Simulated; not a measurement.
# Nudged elastic band run: ClFH6OW

Input file:

```yaml
crystal:
  periodic: [false, false, false]
  atoms:
    - { symbol: W, position_ang: [-0.547958, -0.45151, -0.086203] }
    - { symbol: H, position_ang: [-0.136422, -0.215994, 1.511877] }
    - { symbol: H, position_ang: [1.071246, -0.236552, 0.320726] }
    - { symbol: H, position_ang: [-0.103889, 1.136367, 0.315628] }
    - { symbol: F, position_ang: [-2.274385, 0.343495, -0.079916] }
    - { symbol: O, position_ang: [-0.070052, -2.258907, 0.046661] }
    - { symbol: H, position_ang: [0.654782, -2.773938, 0.430246] }
    - { symbol: H, position_ang: [0.455325, 0.146695, -1.308228] }
    - { symbol: Cl, position_ang: [2.367526, 2.372972, 1.835853] }
    - { symbol: H, position_ang: [1.316527, 2.024872, 1.159757] }
basis:
  gaussian: { orbitals: def2-SVP }
hamiltonian:
  xc: b3lyp
neb:
  order_check: false
  images: 9
  f_tol: 0.05
  max_iterations: 45
  final_atoms:
    - { symbol: W, position_ang: [-0.13347622, -0.32369416, -0.3189382] }
    - { symbol: H, position_ang: [0.71974265, 2.24260592, 3.71074302] }
    - { symbol: H, position_ang: [1.34283321, -0.87545411, -0.90026534] }
    - { symbol: H, position_ang: [-0.44141285, 0.45731604, 1.14398703] }
    - { symbol: F, position_ang: [-1.76608159, -0.22813842, -1.22460775] }
    - { symbol: O, position_ang: [-0.17747648, -2.09480001, 0.27515716] }
    - { symbol: H, position_ang: [0.29526396, -2.88126124, -0.03557565] }
    - { symbol: H, position_ang: [0.39434538, 0.3717252, -1.75744821] }
    - { symbol: Cl, position_ang: [1.5478139, 1.31460405, 0.25578573] }
    - { symbol: H, position_ang: [0.95114804, 2.10459674, 2.99756322] }
  initial_path:
    images:
      - { positions_ang: [[-0.547958, -0.45151, -0.086203], [-0.136422, -0.215994, 1.511877], [1.071246, -0.236552, 0.320726], [-0.103889, 1.136367, 0.315628], [-2.274385, 0.343495, -0.079916], [-0.070052, -2.258907, 0.046661], [0.654782, -2.773938, 0.430246], [0.455325, 0.146695, -1.308228], [2.367526, 2.372972, 1.835853], [1.316527, 2.024872, 1.159757]] }
      - { positions_ang: [[-0.43538707, -0.35919123, -0.07086853], [-0.12093706, -0.17770563, 1.62127361], [1.20373642, -0.19118276, 0.26688935], [-0.0763814, 1.25503944, 0.25648948], [-2.18627084, 0.28106984, -0.07897681], [-0.05729244, -2.19302883, 0.02877568], [0.59187873, -2.67625696, 0.511523], [0.3795193, 0.1251287, -1.39222109], [2.24827364, 2.26173203, 1.65514837], [1.18556072, 1.7618954, 1.34836796]] }
      - { positions_ang: [[-0.32281613, -0.26687246, -0.05553406], [-0.10545213, -0.13941726, 1.73067021], [1.33622685, -0.14581351, 0.2130527], [-0.0488738, 1.37371187, 0.19735096], [-2.09815667, 0.21864468, -0.07803763], [-0.04453289, -2.12715065, 0.01089035], [0.52897545, -2.57857592, 0.59279999], [0.3037136, 0.10356241, -1.47621418], [2.12902128, 2.15049205, 1.47444373], [1.05459443, 1.49891879, 1.53697892]] }
      - { positions_ang: [[-0.2102452, -0.17455369, -0.04019959], [-0.08996719, -0.10112889, 1.84006682], [1.46871727, -0.10044427, 0.15921605], [-0.0213662, 1.49238431, 0.13821244], [-2.01004251, 0.15621952, -0.07709844], [-0.03177333, -2.06127248, -0.00699497], [0.46607218, -2.48089488, 0.67407699], [0.2279079, 0.08199611, -1.56020727], [2.00976892, 2.03925208, 1.2937391], [0.92362815, 1.23594219, 1.72558988]] }
      - { positions_ang: [[-0.09767426, -0.08223492, -0.02486512], [-0.07448225, -0.06284052, 1.94946342], [1.60120769, -0.05507502, 0.1053794], [0.0061414, 1.61105675, 0.07907392], [-1.92192835, 0.09379435, -0.07615926], [-0.01901377, -1.99539431, -0.0248803], [0.40316891, -2.38321384, 0.75535398], [0.15210221, 0.06042981, -1.64420036], [1.89051656, 1.92801211, 1.11303446], [0.79266187, 0.97296559, 1.91420084]] }
      - { positions_ang: [[0.01489667, 0.01008385, -0.00953065], [-0.05899732, -0.02455215, 2.05886003], [1.73369812, -0.00970578, 0.05154275], [0.033649, 1.72972919, 0.0199354], [-1.83381419, 0.03136919, -0.07522007], [-0.00625422, -1.92951613, -0.04276562], [0.34026563, -2.2855328, 0.83663098], [0.07629651, 0.03886351, -1.72819345], [1.7712642, 1.81677213, 0.93232983], [0.66169559, 0.70998899, 2.1028118]] }
      - { positions_ang: [[-0.01477791, -0.05667176, -0.07141216], [0.09675068, 0.42887946, 2.38923663], [1.65552514, -0.18285544, -0.13881887], [-0.06136337, 1.47524656, 0.24474573], [-1.82026767, -0.02053233, -0.30509761], [-0.04049867, -1.96257291, 0.02081893], [0.3312653, -2.40467849, 0.66218965], [0.13990628, 0.10543585, -1.7340444], [1.72657414, 1.71633852, 0.79702101], [0.71958608, 0.98891054, 2.28176209]] }
      - { positions_ang: [[-0.04445249, -0.12342736, -0.13329367], [0.25249867, 0.88231108, 2.71961323], [1.57735216, -0.35600511, -0.32918049], [-0.15637574, 1.22076393, 0.46955605], [-1.80672115, -0.07243385, -0.53497514], [-0.07474312, -1.99562969, 0.08440349], [0.32226497, -2.52382418, 0.48774833], [0.20351606, 0.17200819, -1.73989535], [1.68188408, 1.6159049, 0.66171219], [0.77747657, 1.26783209, 2.46071237]] }
      - { positions_ang: [[-0.07412706, -0.19018296, -0.19517518], [0.40824666, 1.33574269, 3.04998983], [1.49917917, -0.52915477, -0.51954211], [-0.25138811, 0.9662813, 0.69436638], [-1.79317463, -0.12433537, -0.76485268], [-0.10898757, -2.02868646, 0.14798805], [0.31326463, -2.64296987, 0.313307], [0.26712583, 0.23858053, -1.7457463], [1.63719402, 1.51547128, 0.52640337], [0.83536706, 1.54675364, 2.63966266]] }
      - { positions_ang: [[-0.10380164, -0.25693856, -0.25705669], [0.56399465, 1.78917431, 3.38036642], [1.42100619, -0.70230444, -0.70990373], [-0.34640048, 0.71179867, 0.9191767], [-1.77962811, -0.1762369, -0.99473021], [-0.14323203, -2.06174324, 0.2115726], [0.3042643, -2.76211556, 0.13886567], [0.3307356, 0.30515287, -1.75159726], [1.59250396, 1.41503766, 0.39109455], [0.89325755, 1.82567519, 2.81861294]] }
      - { positions_ang: [[-0.13347622, -0.32369416, -0.3189382], [0.71974265, 2.24260592, 3.71074302], [1.34283321, -0.87545411, -0.90026534], [-0.44141285, 0.45731604, 1.14398703], [-1.76608159, -0.22813842, -1.22460775], [-0.17747648, -2.09480001, 0.27515716], [0.29526396, -2.88126124, -0.03557565], [0.39434538, 0.3717252, -1.75744821], [1.5478139, 1.31460405, 0.25578573], [0.95114804, 2.10459674, 2.99756322]] }
```

Run as:

```bash
$ dft run input.yaml --threads 2 --pin off --max-ram 3072MiB --backend cpu --events-out ev --progress --plain --runs-dir out
```

Output, in part (warnings, iteration lines):

```
NEB end point (image 0): max|allowed force component| = 2.981e-2 eV/Å (the criterion of neb.relax_end_points is 1.000e-2)
NEB end point (image 10): max|allowed force component| = 2.049e-2 eV/Å (the criterion of neb.relax_end_points is 1.000e-2)
NEB iter   1: max|band force component| = 1.825e1 eV/Å  barrier→ = 5.2494 eV  barrier← = 5.8636 eV  Δτ_max = 0.2000 Å  (410 SCF iters)
NEB iter   2: max|band force component| = 2.176e0 eV/Å  barrier→ = 3.8904 eV  barrier← = 4.5047 eV  Δτ_max = 0.2000 Å  (386 SCF iters)
NEB iter   3: max|band force component| = 1.760e0 eV/Å  barrier→ = 3.2349 eV  barrier← = 3.8491 eV  Δτ_max = 0.2000 Å  (360 SCF iters)
NEB iter   4: max|band force component| = 2.070e0 eV/Å  barrier→ = 2.3347 eV  barrier← = 2.9489 eV  Δτ_max = 0.1009 Å  (356 SCF iters)
NEB iter   5: max|band force component| = 1.209e0 eV/Å  barrier→ = 1.7241 eV  barrier← = 2.3384 eV  Δτ_max = 0.1006 Å  (327 SCF iters)
NEB iter   6: max|band force component| = 8.654e-1 eV/Å  barrier→ = 1.3555 eV  barrier← = 1.9698 eV  Δτ_max = 0.1021 Å  (324 SCF iters)
NEB iter   7: max|band force component| = 1.073e0 eV/Å  barrier→ = 1.0933 eV  barrier← = 1.7076 eV  Δτ_max = 0.0504 Å  (311 SCF iters)
NEB iter   8: max|band force component| = 7.191e-1 eV/Å  barrier→ = 1.0022 eV  barrier← = 1.6164 eV  Δτ_max = 0.0503 Å  (315 SCF iters)
NEB iter   9: max|band force component| = 6.162e-1 eV/Å  barrier→ = 0.9088 eV  barrier← = 1.5231 eV  Δτ_max = 0.1017 Å  (314 SCF iters)
NEB iter  10: max|band force component| = 5.864e-1 eV/Å  barrier→ = 0.8108 eV  barrier← = 1.4250 eV  Δτ_max = 0.1026 Å  (312 SCF iters)
NEB iter  11: max|band force component| = 7.033e-1 eV/Å  barrier→ = 0.6766 eV  barrier← = 1.2909 eV  Δτ_max = 0.0506 Å  (313 SCF iters)
NEB iter  12: max|band force component| = 7.240e-1 eV/Å  barrier→ = 0.6123 eV  barrier← = 1.2265 eV  Δτ_max = 0.0507 Å  (311 SCF iters)
NEB iter  13: max|band force component| = 7.049e-1 eV/Å  barrier→ = 0.5379 eV  barrier← = 1.1521 eV  Δτ_max = 0.0509 Å  (311 SCF iters)
NEB iter  14: max|band force component| = 6.976e-1 eV/Å  barrier→ = 0.4689 eV  barrier← = 1.0831 eV  Δτ_max = 0.1040 Å  (316 SCF iters)
NEB iter  15: max|band force component| = 7.344e-1 eV/Å  barrier→ = 0.3607 eV  barrier← = 0.9750 eV  Δτ_max = 0.0507 Å  (313 SCF iters)
NEB iter  16: max|band force component| = 5.875e-1 eV/Å  barrier→ = 0.2900 eV  barrier← = 0.9042 eV  Δτ_max = 0.0507 Å  (315 SCF iters)
NEB iter  17: max|band force component| = 3.515e-1 eV/Å  barrier→ = 0.2269 eV  barrier← = 0.8411 eV  CI = image 4  Δτ_max = 0.0506 Å  (312 SCF iters)
NEB iter  18: max|band force component| = 3.397e-1 eV/Å  barrier→ = 0.2537 eV  barrier← = 0.8680 eV  CI = image 4  Δτ_max = 0.0506 Å  (312 SCF iters)
NEB iter  19: max|band force component| = 3.058e-1 eV/Å  barrier→ = 0.2630 eV  barrier← = 0.8772 eV  CI = image 4  Δτ_max = 0.0503 Å  (310 SCF iters)
NEB iter  20: max|band force component| = 2.645e-1 eV/Å  barrier→ = 0.2669 eV  barrier← = 0.8812 eV  CI = image 4  Δτ_max = 0.0504 Å  (312 SCF iters)
NEB iter  21: max|band force component| = 2.114e-1 eV/Å  barrier→ = 0.2552 eV  barrier← = 0.8694 eV  CI = image 4  Δτ_max = 0.0502 Å  (312 SCF iters)
NEB iter  22: max|band force component| = 1.983e-1 eV/Å  barrier→ = 0.2553 eV  barrier← = 0.8695 eV  CI = image 4  Δτ_max = 0.0501 Å  (310 SCF iters)
NEB iter  23: max|band force component| = 1.798e-1 eV/Å  barrier→ = 0.2514 eV  barrier← = 0.8657 eV  CI = image 4  Δτ_max = 0.0503 Å  (315 SCF iters)
NEB iter  24: max|band force component| = 1.636e-1 eV/Å  barrier→ = 0.2537 eV  barrier← = 0.8680 eV  CI = image 4  Δτ_max = 0.0505 Å  (311 SCF iters)
NEB iter  25: max|band force component| = 1.531e-1 eV/Å  barrier→ = 0.2585 eV  barrier← = 0.8728 eV  CI = image 4  Δτ_max = 0.0508 Å  (314 SCF iters)
NEB iter  26: max|band force component| = 2.769e-1 eV/Å  barrier→ = 0.2636 eV  barrier← = 0.8779 eV  CI = image 4  Δτ_max = 0.0252 Å  (312 SCF iters)
NEB iter  27: max|band force component| = 1.795e-1 eV/Å  barrier→ = 0.2623 eV  barrier← = 0.8765 eV  CI = image 4  Δτ_max = 0.0250 Å  (314 SCF iters)
NEB iter  28: max|band force component| = 1.210e-1 eV/Å  barrier→ = 0.2615 eV  barrier← = 0.8757 eV  CI = image 4  Δτ_max = 0.0250 Å  (311 SCF iters)
NEB iter  29: max|band force component| = 1.565e-1 eV/Å  barrier→ = 0.2614 eV  barrier← = 0.8757 eV  CI = image 4  Δτ_max = 0.0125 Å  (314 SCF iters)
NEB iter  30: max|band force component| = 1.549e-1 eV/Å  barrier→ = 0.2613 eV  barrier← = 0.8756 eV  CI = image 4  Δτ_max = 0.0125 Å  (304 SCF iters)
NEB iter  31: max|band force component| = 1.540e-1 eV/Å  barrier→ = 0.2613 eV  barrier← = 0.8755 eV  CI = image 4  Δτ_max = 0.0251 Å  (307 SCF iters)
NEB iter  32: max|band force component| = 1.148e-1 eV/Å  barrier→ = 0.2613 eV  barrier← = 0.8755 eV  CI = image 4  Δτ_max = 0.0501 Å  (312 SCF iters)
NEB iter  33: max|band force component| = 2.122e-1 eV/Å  barrier→ = 0.2613 eV  barrier← = 0.8755 eV  CI = image 4  Δτ_max = 0.0249 Å  (309 SCF iters)
NEB iter  34: max|band force component| = 1.007e-1 eV/Å  barrier→ = 0.2613 eV  barrier← = 0.8755 eV  CI = image 4  Δτ_max = 0.0500 Å  (295 SCF iters)
NEB iter  35: max|band force component| = 4.117e-1 eV/Å  barrier→ = 0.2613 eV  barrier← = 0.8755 eV  CI = image 4  Δτ_max = 0.0253 Å  (299 SCF iters)
NEB iter  36: max|band force component| = 1.138e-1 eV/Å  barrier→ = 0.2613 eV  barrier← = 0.8755 eV  CI = image 4  Δτ_max = 0.0506 Å  (300 SCF iters)
NEB iter  37: max|band force component| = 1.205e-1 eV/Å  barrier→ = 0.2613 eV  barrier← = 0.8755 eV  CI = image 4  Δτ_max = 0.0500 Å  (306 SCF iters)
NEB iter  38: max|band force component| = 1.205e-1 eV/Å  barrier→ = 0.2613 eV  barrier← = 0.8755 eV  CI = image 4  Δτ_max = 0.0507 Å  (304 SCF iters)
NEB iter  39: max|band force component| = 1.185e-1 eV/Å  barrier→ = 0.2613 eV  barrier← = 0.8755 eV  CI = image 4  Δτ_max = 0.0501 Å  (296 SCF iters)
NEB iter  40: max|band force component| = 1.229e-1 eV/Å  barrier→ = 0.2613 eV  barrier← = 0.8755 eV  CI = image 4  Δτ_max = 0.0502 Å  (296 SCF iters)
NEB iter  41: max|band force component| = 1.210e-1 eV/Å  barrier→ = 0.2613 eV  barrier← = 0.8755 eV  CI = image 4  Δτ_max = 0.0503 Å  (298 SCF iters)
NEB iter  42: max|band force component| = 1.367e-1 eV/Å  barrier→ = 0.2613 eV  barrier← = 0.8755 eV  CI = image 4  Δτ_max = 0.0503 Å  (285 SCF iters)
NEB iter  43: max|band force component| = 1.364e-1 eV/Å  barrier→ = 0.2613 eV  barrier← = 0.8755 eV  CI = image 4  Δτ_max = 0.0506 Å  (288 SCF iters)
NEB iter  44: max|band force component| = 1.421e-1 eV/Å  barrier→ = 0.2613 eV  barrier← = 0.8755 eV  CI = image 4  Δτ_max = 0.0505 Å  (281 SCF iters)
NEB iter  45: max|band force component| = 4.901e-1 eV/Å  barrier→ = 0.2613 eV  barrier← = 0.8755 eV  CI = image 4  Δτ_max = 0.0251 Å  (292 SCF iters)
Error: NEB band did not converge after 45 iterations: max|band force component| = 4.90e-1 eV/Å (threshold 5.0e-2); raise `neb.max_iterations` in a new run, which can start from the last band evaluated (`neb.initial_path`, with `crystal.atoms` and `neb.final_atoms` set to its first and last images), …
```

It did not converge within its limit. The band didn't meet its force threshold, so its energies are provisional: the largest band force was still 0.49 eV/Å, and over the last iterations the top stayed at 0.26 eV. Neighbouring images lie up to 1.8 Å apart, so the band is torn or far too coarse. Inner images lie below an end point, which means an intermediate or an end that isn't the lowest structure nearby. The orbitals stay closed-shell, which can raise the energy where a bond breaks towards radicals; this wasn't checked here.

Final band (atoms are numbered from 1 in the order of the input):

| image | path coordinate (Å) | energy (kcal/mol) | W1–H2 (Å) | Cl9–H10 (Å) | W1–Cl9 (Å) |
| --- | --- | --- | --- | --- | --- |
| 0 | 0.00 | 0.0 | 1.67 | 1.30 | 4.49 |
| 1 | 1.80 | 0.0 | 1.67 | 1.30 | 4.58 |
| 2 | 3.60 | -8.0 | 1.69 | 1.29 | 4.39 |
| 3 | 5.40 | -3.9 | 1.71 | 1.30 | 3.59 |
| 4 | 7.20 | 6.0 | 1.83 | 1.65 | 2.68 |
| 5 | 9.03 | -19.3 | 2.45 | 3.08 | 2.28 |
| 6 | 10.88 | -15.4 | 3.30 | 4.50 | 2.27 |
| 7 | 12.73 | -11.9 | 3.19 | 4.72 | 2.42 |
| 8 | 14.55 | -13.2 | 4.40 | 4.94 | 2.41 |
| 9 | 16.38 | -13.4 | 4.40 | 3.65 | 2.41 |
| 10 | 18.20 | -14.2 | 4.85 | 2.92 | 2.42 |

The run took 20 min on 2 threads of Arm Neoverse V2 (shared host), peak memory 0.24 GiB.
